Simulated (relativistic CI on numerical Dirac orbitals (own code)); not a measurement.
# Sg87+: sensitivity of the levels to the model

Base calculation: Dirac-Coulomb-Breit CI, orbitals from a KLI potential per configuration, model QED (radiative potential, 1s self-energy scaled to tabulated hydrogen-like ionisation energies), unscaled Slater integrals.

CI space (outside the closed core [Ne]): 3s2 3p6 3d, 3s2 3p5 3d2, 3s 3p6 3d2, 3s2 3p6 4s, 3s2 3p6 4p, 3s2 3p6 4d, 3s2 3p5 3d 4s, 3s2 3p6 4f, 3s2 3p5 3d 4p, 3s2 3p5 3d 4d, 3s2 3p5 3d 4f, 3s 3p6 3d 4s, 3s2 3p6 5s, 3s2 3p6 5p, 3s2 3p6 5d, 3s 3p6 3d 4p, 3s2 3p6 5f, 3s2 3p6 5g, 3p6 3d2 4p, 3s 3p6 3d 4d, 3s 3p6 4s2, 3p6 3d3, 3p5 3d4, 3p5 3d3 4s, 3p6 3d2 4s, 3p5 3d2 4s2. Double excitations out of closed p, d and f shells are left out; levels of such configurations are missing from the list, as are those of other unlisted configurations, and high levels can miss mixing partners. These lack a partner that the ground configuration has and come out too high: 3s2 3p5 3d 4p, 3s2 3p5 3d 4d, 3s2 3p5 3d 4f.

The lowest level and the first level of each name with at least 55 % of one term (blank where a level has no safe partner in the second run):

```tsv
Level	Base (eV)	Shift (eV)
3s2 3p6 3d 2D_3/2	0.00	0.00
3s2 3p6 3d 2D_5/2	407.63	+0.01
3s2 3p5 3d2 4D°_1/2	419.52	+3.16
3s2 3p5 3d2 4G°_9/2	812.16	+3.05
3s2 3p5 3d2 2H°_11/2	828.01	+1.14
3s2 3p5 3d2 2G°_9/2	857.15	-1.47
3s2 3p5 3d2 2F°_5/2	897.42	-5.33
3s2 3p5 3d2 2P°_1/2	906.33	-6.16
3s2 3p5 3d2 4G°_11/2	1217.37	+2.31
3s 3p6 3d2 4F_3/2	2942.20	+2.05
3s2 3p5 3d2 2H°_9/2	2960.69	+0.20
3s 3p6 3d2 4F_7/2	3343.94	+2.37
3s 3p6 3d2 4P_3/2	3361.02	+0.93
3s 3p6 3d2 2G_9/2	3369.34	-0.47
```

At this charge energies of transitions that change n are usually good to better than 1 %, and those within a shell (Δn = 0) to a few per cent.

Problem. One thing was changed in a second run, which moved the levels as shown. Which?
A. configuration mixing switched off
B. Breit term removed
C. QED terms removed
D. valence Slater integrals scaled by 0.9

Solution. D. Valence Slater integrals scaled by 0.9. Scaling acts on the splittings between terms and on the mixing, and leaves the fine structure of pure LS terms nearly alone; in jj coupling it moves the levels of one term differently.

LS names give the leading component of a level, which can be under half, so a name can repeat, a term be missing and a line seem to break the LS rules.

Run times: of two timed runs behind this, the shorter needed 1.9 s of wall time and the longer 2 s, on one thread of Intel Xeon Platinum 8488C (Sapphire Rapids). The hosts were shared with other jobs, which can slow a run.
